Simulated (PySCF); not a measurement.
# SiGeH4NCl2F

The system: SiGeH4NCl2F, a small molecule; neutral, singlet. The structure, one conformer, was relaxed in the gas phase by PBE0-D3(BJ)/def2-SVP. No frequency run checks that it is a minimum.

SMILES: [F][Ge]([Cl])([Cl])[NH][SiH3]

```xyz
10

Ge   -0.874    0.381    1.191
N    -0.514   -0.228   -0.452
Si    1.065   -0.374   -1.195
F    -2.590    0.499    1.301
Cl   -0.040    2.306    1.552
Cl   -0.218   -0.913    2.749
H    -1.350   -0.466   -0.981
H     1.208    0.545   -2.363
H     1.307   -1.772   -1.659
H     2.047   -0.007   -0.136
```
(Å; atoms numbered from 1)

Shieldings: GIAO PBE0/pcSseg-1. Shifts are against computed references at the same level: H TMS (σ 31.27 ppm), Si TMS (σ 352.0 ppm). Core levels by delta-SCF with SCAN, pcX-2 on the ionised atom and pcseg-1 elsewhere, spin-free X2C (2p3/2 is the spin-free 2p value less a third of a first-order spin-orbit splitting); from the vacuum level, for chosen atoms.

Q: Give the shieldings and core levels atom by atom.

A: 
| atoms | bonded to | σ (ppm) | δ (ppm) | core level (eV) |
| --- | --- | --- | --- | --- |
| Ge1 | 2 Cl + 1 F + 1 N | 1262.9 | - | - |
| N2 | 1 Ge + 1 Si + 1 H | 226.0 | - | 1s 405.15 |
| Si3 | 1 N + 3 H | 403.1 | -51.1 | 2p3/2 107.71 |
| F4 | 1 Ge | 295.4 | - | 1s 692.05 |
| Cl5 | 1 Ge | 807.0 | - | 2p3/2 206.31 |
| Cl6 | 1 Ge | 803.0 | - | 2p3/2 206.28 |
| H7 | 1 N | 30.23 | 1.04 | - |
| H8 H9 H10 | 1 Si | 26.53 | 4.74 | - |

Values are those of this one static structure, with the three H of a rotating XH3 group averaged; atoms that internal rotation interchanges would show their mean in an NMR spectrum.

Q: By CAM-B3LYP/def2-SVPD (TDDFT singlets, Tamm-Dancoff triplets, ionisation by delta-SCF), where does absorption start, and what does vertical ionisation take?

A: The lowest singlet lies at 5.96 eV (f 0.018), the strongest of the first 6 at 7.27 eV (f 0.052), the lowest triplet at 5.51 eV; vertical ionisation takes 10.45 eV.

Shieldings and excitations lack spin-orbit coupling, which matters at and next to atoms heavier than Zn.

The 3 runs behind this took 3.9 min in all, one thread each of Arm Neoverse V2 on a shared host, launched as `OMP_NUM_THREADS=1 python cluster_run.py task.json out`.
